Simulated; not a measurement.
Program: an electronic-structure code. Geometries: PBE0-D4/def2-TZVP. ΔE: electronic, gas phase. CBS: MP2 limit from def2 TZ/QZ plus the TZ coupled-cluster correction, frozen cores. DFT in def2-TZVPP. B3LYP here is the variant with VWN-RPA as its local correlation; programs differ in this. For Br, Ga outer-core shells are correlated without core-valence functions, which leaves a few kJ/mol of doubt a bond. Scalar relativity is left out up to krypton. Each species was taken in one conformer, which may not be the lowest.

`C=[CH][GaH][Cl]` + `N[Si](N)(Cl)Br` → `[Cl][GaH][Cl]` + `C=C[Si](N)(N)Br`  (redistribution)

Problem. Is it downhill or uphill in electronic energy at CCSD(T)/CBS, and by how much? (Estimate.)

Solution. The calculation gave: Downhill: ΔE = -17.2 kJ/mol.

Problem. What do these levels give: B3LYP-D4, ωB97X-V, B2PLYP, r2SCAN, MP2/def2-TZVPP, HF/def2-QZVPP? (Best estimate.)

Solution. The calculation gave: B3LYP-D4 -20.7, ωB97X-V -20.6, B2PLYP -19.9, r2SCAN -19.7, MP2/def2-TZVPP -17.9, HF/def2-QZVPP -27.2 kJ/mol.

Largest T1 diagnostic among the species: 0.012.

In def2-TZVPP, CCSD(T) changes the Hartree–Fock value by +6.5 kJ/mol (the triples alone add +0.3 kJ/mol) and MP2 changes it by +9.5 kJ/mol.

Wall-clock times of runs on species here: PBE0-D4/def2-TZVP vibrational analysis (3 runs), 53 s to 4.6 min each. They ran on 2 to 4 threads of Arm Neoverse V1 (where recorded). Some shared hosts; development build.
